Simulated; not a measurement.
Born–Oppenheimer molecular dynamics of AlBH₈Si₂ (12 atoms, charge 0, multiplicity 1). It starts from a relaxed structure.

Computed with an electronic-structure code, UKS PBE0-D4/STO-3G.

```yaml
ensemble: NVT, Nosé–Hoover chain
time_step: 2.5 fs
steps_asked: 120
set_temperature: 3000 K
thermostat: time constant 300 fs, chain length 5
seed: 246174
```

First frame:

```xyz
12
Properties=species:S:1:pos:R:3
Al -1.588 1.468 -0.342
B -0.134 0.126 -0.028
Si -0.086 -0.964 1.599
Si 1.300 -0.156 -1.333
H -2.822 1.095 -1.114
H -1.465 2.871 0.186
H 0.469 -2.285 1.406
H -1.372 -1.129 2.239
H 0.766 -0.284 2.552
H 1.547 0.979 -2.193
H 0.894 -1.247 -2.194
H 2.567 -0.531 -0.745
```

(1) What does the run give?

(2) What happens to the structure?

(3) How do temperature and energy run in time?

## Answers

(1) All steps were run.

```yaml
steps_done: 120
time_covered: 300 fs
mean_temperature_over_the_second_half: 16004 K
spread_of_the_potential_energy_over_the_second_half: 32.2 meV per atom
mean_potential_energy_of_the_second_half_above_the_start: 515.7 meV per atom
```

The conserved energy changed by up to 3900 meV per atom, so the integration failed: the time step of 2.5 fs is too long for the fastest motions that this run met, and the later frames carry no physical meaning.

(2) Parted: Si4–H10 1.45 → 140.18 Å. It ends as AlBH7Si2 + H. Pairs count as bonded within 1.25 times the sum of covalent radii (0.12 Å more for H–H). The details hang on the random start.

(3) 
```csv
time (fs),T (K),potential energy less start (eV),conserved less start (meV/atom)
0.0,3000,0.000,0.00
25.0,1724,1.933,23.22
50.0,1736,2.244,48.97
75.0,4074,2.599,326.75
100.0,33868,7.245,3913.41
125.0,31941,6.608,3915.26
150.0,26205,6.574,3907.61
175.0,21277,5.943,3903.39
200.0,17585,6.094,3903.51
225.0,14816,6.488,3905.88
250.0,13412,5.585,3897.99
275.0,11462,5.974,3902.33
300.0,10074,6.001,3903.84
```

Time of the run: 7.3 min on 1 thread of Intel(R) Xeon(R) Platinum 8488C (Sapphire Rapids), with other jobs on the host, peak memory 0.22 GiB.
